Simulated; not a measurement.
Results of a calculation; reference values are marked as such.
Neutral tellurium, configuration [Kr] 4d10 5s2 5p2 5d2 (not the ground configuration). Code: a radial shooting solver on a logarithmic mesh with Libxc functionals. Model: Dirac Kohn-Sham, BLYP, spin-unpolarised, spherical densities, point nucleus; open shells fill j = l - 1/2 first.

Normalised radial functions P(r) = r R(r) (large component), r in bohr:

```
   r/bohr * 5p1/2 (the largest magnitude, 0.729, reaches the edge; | marks zero)
 0.002908                             *
 0.003973                             *
 0.005428                             *
 0.007475                             |*
  0.01021                             |*
  0.01395                             |*
  0.01921                             | *
  0.02625                             |  *
  0.03586                             |    *
  0.04938                             |     *
  0.06746                             |    *
  0.09216                             |  *
   0.1269                            *|
   0.1734                       *     |
   0.2369                     *       |
   0.3262                          *  |
   0.4457                             |      *
   0.6088                             |            *
   0.8384                             |      *
    1.145                    *        |
    1.565      *                      |
    2.155  *                          |
    2.944         *                   |
    4.022                   *         |
    5.539                          *  |
    7.567                            *|
    10.34                             *
    14.24                             *
    19.45                             *
```

5p1/2: eigenvalue -11.515 eV, 3 radial nodes at r = 0.118, 0.363, 0.971 bohr, <r> = 2.38 bohr, 90 % of the charge inside 3.53 bohr.

The calculation behind this needed 0.15 s on one thread (processor not recorded).
